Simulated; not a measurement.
Pu65+, configuration [Ar] 3d10 4s1 (the NIST ground configuration).

Method: scalar-relativistic Kohn-Sham, LDA (Slater exchange, VWN5 correlation), spin-polarised, spherical densities, finite nucleus; open shells are filled with parallel spins first (spin-orbit coupling, left out, can overturn this in heavy ions); Fermi nuclear charge, rms radius 5.8948 fm; computed with a radial shooting solver on a logarithmic mesh with Libxc functionals.

Energy parts (eV):
part                       energy
total                  -700874.61
kinetic                 846765.50
electron-nucleus      -1643776.76
Hartree                 104654.12
exchange-correlation     -8517.48

Orbitals (lengths in bohr, moments of r in powers of bohr):
1s up: occ. 1; eigenvalue (eV) -126295.6; <r^4> 1.749e-07
1s down: occ. 1; eigenvalue (eV) -126293.3; <r^4> 1.749e-07
2s up: occ. 1; eigenvalue (eV) -27141.28; <r^4> 0.00002345
2s down: occ. 1; eigenvalue (eV) -27139.92; <r^4> 0.00002345
2p up: occ. 3; eigenvalue (eV) -23130.40; <r^4> 0.00002165
2p down: occ. 3; eigenvalue (eV) -23129.13; <r^4> 0.00002165
3s up: occ. 1; eigenvalue (eV) -9749.045; <r^4> 0.0007627
3s down: occ. 1; eigenvalue (eV) -9746.976; <r^4> 0.0007616
3p up: occ. 3; eigenvalue (eV) -8625.372; <r^4> 0.0008911
3p down: occ. 3; eigenvalue (eV) -8623.085; <r^4> 0.0008891
3d up: occ. 5; eigenvalue (eV) -7726.840; <r^4> 0.0006576
3d down: occ. 5; eigenvalue (eV) -7724.845; <r^4> 0.0006558
4s up: occ. 1; eigenvalue (eV) -4882.529; <r^4> 0.01006
4s down: occ. 0; eigenvalue (eV) -4869.242; <r^4> 0.01004

The highest occupied level is 4s up at -4882.5 eV. The electron density at the nucleus is 7.964e+06 e/bohr^3 (large components only). The density falls to 0.001 e/bohr^3 at r = 0.65 bohr. Spin moment in Bohr magnetons: 1. The spin density at the nucleus is 44726 e/bohr^3 (1s 128, 2s 30, 3s -40, 4s 44608).

Run time: the calculation behind this took 0.16 s on one thread (processor not recorded).
